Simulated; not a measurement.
Am II, 94 electrons, occupied as [Hg] 5f7 6p4 7s1 6d2 (not the ground configuration).

All-electron calculation, Dirac Kohn-Sham, LDA (Slater exchange, Perdew-Zunger correlation), spin-unpolarised, spherical densities, finite nucleus; open shells are shared between the two j in proportion to 2j + 1; Fermi nuclear charge, rms radius 5.9048 fm. Program: a radial shooting solver on a logarithmic mesh with Libxc functionals.

Energy parts (eV):
total: -829375.98
kinetic: 1031968.52
electron-nucleus: -2155137.84
Hartree: 307197.08
exchange-correlation: -13403.74

Orbitals (lengths in bohr, moments of r in powers of bohr; r(max) is where P^2 peaks; r(90%) holds 90 % of the orbital's charge):
| orbital | occ. | eigenvalue (eV) | <r> | r(90%) | r(max) |
|---|---|---|---|---|---|
| 1s1/2 | 2 | -124999.1 | 0.01303 | 0.0242 | 0.007671 |
| 2s1/2 | 2 | -23645.17 | 0.05383 | 0.0854 | 0.04625 |
| 2p1/2 | 2 | -22862.04 | 0.04334 | 0.0737 | 0.03266 |
| 2p3/2 | 4 | -18372.48 | 0.05399 | 0.0878 | 0.04200 |
| 3s1/2 | 2 | -6037.725 | 0.1403 | 0.207 | 0.1307 |
| 3p1/2 | 2 | -5673.174 | 0.1315 | 0.199 | 0.1207 |
| 3p3/2 | 4 | -4630.175 | 0.1506 | 0.226 | 0.1392 |
| 3d3/2 | 4 | -4045.659 | 0.1295 | 0.201 | 0.1067 |
| 3d5/2 | 6 | -3837.683 | 0.1351 | 0.209 | 0.1115 |
| 4s1/2 | 2 | -1573.553 | 0.3041 | 0.436 | 0.2904 |
| 4p1/2 | 2 | -1406.282 | 0.3016 | 0.437 | 0.2858 |
| 4p3/2 | 4 | -1129.700 | 0.3390 | 0.490 | 0.3214 |
| 4d3/2 | 4 | -861.5997 | 0.3343 | 0.495 | 0.3085 |
| 4d5/2 | 6 | -811.2444 | 0.3453 | 0.510 | 0.3186 |
| 4f5/2 | 6 | -457.9578 | 0.3314 | 0.512 | 0.2685 |
| 4f7/2 | 8 | -444.4707 | 0.3367 | 0.519 | 0.2729 |
| 5s1/2 | 2 | -362.3096 | 0.6267 | 0.885 | 0.5977 |
| 5p1/2 | 2 | -295.3529 | 0.6489 | 0.923 | 0.6124 |
| 5p3/2 | 4 | -226.9046 | 0.7292 | 1.04 | 0.6854 |
| 5d3/2 | 4 | -128.3039 | 0.8087 | 1.18 | 0.7345 |
| 5d5/2 | 6 | -118.1167 | 0.8369 | 1.22 | 0.7582 |
| 5f5/2 | 3 | -14.2369 | 1.262 | 2.03 | 0.9459 |
| 5f7/2 | 4 | -13.0011 | 1.301 | 2.10 | 0.9651 |
| 6s1/2 | 2 | -61.6687 | 1.377 | 1.95 | 1.263 |
| 6p1/2 | 1.33333 | -41.8782 | 1.531 | 2.20 | 1.370 |
| 6p3/2 | 2.66667 | -30.6334 | 1.774 | 2.56 | 1.570 |
| 6d3/2 | 0.8 | -9.5160 | 2.657 | 4.05 | 2.130 |
| 6d5/2 | 1.2 | -8.7700 | 2.796 | 4.27 | 2.237 |
| 7s1/2 | 1 | -10.5822 | 3.488 | 5.01 | 3.099 |

The highest occupied level is 6d5/2 at -8.770 eV. The electron density at the nucleus is 7.848e+06 e/bohr^3. Summed over all electrons, <r^2> = 78.93 bohr^2, which gives a Langevin (diamagnetic) susceptibility term of -62.5 x 10^-6 cm^3/mol.

Run time: the calculation behind this took 0.19 s of wall time on one thread (processor not recorded).
